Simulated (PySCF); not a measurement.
Al2(mu-H)2(H)4 (Al₂H₆), SMILES [AlH3].[AlH3] (of the two monomers; the molecule is their bridged dimer), neutral, multiplicity 1. The structure is a stationary point at B3LYP-D3(BJ)/def2-TZVP. The isomer is the one that the SMILES or the coordinates give; other isomers of the formula were not compared.

TDA-LC-ωPBE/def2-SVPD run with PySCF puts the lowest singlet excitations at 6.94, 7.25, 7.60, 8.40, 8.44, 8.47 eV.

Question: What are the lowest excitation roots from ADC(2)/aug-cc-pVDZ in PySCF? (Estimate from the structure and the level; the computed values follow.)

Answer: 7.13, 7.44, 8.46, 8.47, 8.65, 8.89 eV. S1 differs by 0.19 eV (second minus first; roots are paired by order, and the bases may differ).
